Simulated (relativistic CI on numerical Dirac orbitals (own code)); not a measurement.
# Slater and spin-orbit integrals, Ra XI

Calculated at this level of theory: Dirac-Coulomb-Breit CI, orbitals from a KLI potential per configuration, a model potential for QED, unscaled Slater integrals (own radial code, finite nucleus).

Slater integrals F^k, G^k are unscaled and averaged over j, outside the closed core [Kr] 4d10 4f14 5s2; ζ comes from projecting the Hamiltonian with its Breit term on Σ l·s of the shell.

- 5p⁶5d⁹6s: ζ(5d) = 18584, G^2(5d,6s) = 28879 cm⁻¹; <r>(5d) = 0.9561, <r^2>(5d) = 1.032, <r>(6s) = 1.471, <r^2>(6s) = 2.398 (bohr units).
- 5p⁶5d⁹5f: ζ(5d) = 18495, F^2(5d,5f) = 84896, F^4(5d,5f) = 55298, G^1(5d,5f) = 100720, G^3(5d,5f) = 62812, G^5(5d,5f) = 45016, ζ(5f) = 1177.8 cm⁻¹; <r>(5d) = 0.9576, <r^2>(5d) = 1.035, <r>(5f) = 1.295, <r^2>(5f) = 1.917 (bohr units).
- 5p⁶5d⁹6p: ζ(5d) = 18768, F^2(5d,6p) = 53271, G^1(5d,6p) = 17563, G^3(5d,6p) = 16864, ζ(6p) = 51899 cm⁻¹; <r>(5d) = 0.9541, <r^2>(5d) = 1.028, <r>(6p) = 1.664, <r^2>(6p) = 3.076 (bohr units).

In this model ζ of a weakly bound d, f or g electron outside closed shells comes out too small, for d by up to a factor of two or three and at times with the wrong sign; that of an outer p electron is too small as well.

Averages of the first 10 configurations, taken without configuration mixing, which lowers the lowest level and can move excited configurations by several eV; other configurations of the list can lie among them:

| Configuration | Parity | States | Average energy above the lowest level (eV) |
| --- | --- | --- | --- |
| 5p⁶5d¹⁰ | even | 1 | 0.0 |
| 5p⁶5d⁹6s | even | 20 | 50.4 |
| 5p⁶5d⁹5f | odd | 140 | 87.1 |
| 5p⁶5d⁹6p | odd | 60 | 75.3 |
| 5p⁶5d⁹5g | even | 180 | 139.6 |
| 5p⁶5d⁹6d | even | 100 | 105.8 |
| 5p⁵5d¹⁰5f | even | 84 | 192.1 |
| 5p⁶5d⁹7s | even | 20 | 118.2 |
| 5p⁶5d⁹7p | odd | 60 | 129.1 |
| 5p⁶5d⁹6f | odd | 140 | 135.5 |

Timing: the calculation behind this needed 1.2 s on one thread of Arm Neoverse V1. The host was shared with other jobs, which can slow a run.
